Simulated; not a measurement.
Neutral bohrium, configuration [Rn] 5f14 6d5 7s2.

Method: scalar-relativistic Kohn-Sham, PBE, spin-unpolarised, spherical densities, finite nucleus; Fermi nuclear charge, rms radius 5.97 fm (estimated from 0.836 A^(1/3) + 0.57 fm); computed with a radial shooting solver on a logarithmic mesh with Libxc functionals.

Energy parts (eV):
part                       energy
total                 -1128723.02
kinetic                1439555.44
electron-nucleus      -2959520.39
Hartree                 408253.71
exchange-correlation    -17011.79

Orbitals (lengths in bohr, moments of r in powers of bohr):
orbital  occ.  eigenvalue (eV)      <r^2>      <r>   <1/r>
1s          2        -169864.1  0.0001649  0.01069   166.8
2s          2        -33816.77   0.002412  0.04483   39.42
2p          6        -26210.76   0.002397  0.04412   29.47
3s          2        -8939.903    0.01559   0.1165   14.21
3p          6        -6895.196    0.01808   0.1247   11.50
3d         10        -5528.359    0.01533   0.1146   10.43
4s          2        -2480.421    0.06995   0.2489   6.228
4p          6        -1817.284    0.08629   0.2757   5.191
4d         10        -1296.466    0.09306   0.2847   4.662
4f         14        -794.4388    0.08546   0.2720   4.313
5s          2        -607.8325     0.2757   0.4966   2.926
5p          6        -390.5401     0.3641   0.5696   2.433
5d         10        -205.6378     0.4774   0.6490   2.063
5f         14         -36.2293     0.8140   0.8302   1.575
6s          2         -97.4878      1.235    1.052   1.282
6p          6         -43.7444      1.992    1.331  0.9792
6d          5          -4.4257      5.877    2.213  0.5900
7s          2          -7.2800      9.455    2.884  0.4376

The highest occupied level is 6d at -4.426 eV. Summed over all electrons, <r^2> = 84.72 bohr^2, which gives a Langevin (diamagnetic) susceptibility term of -67.1 x 10^-6 cm^3/mol.

Cost: the run behind this took 0.19 s on one thread (processor not recorded).
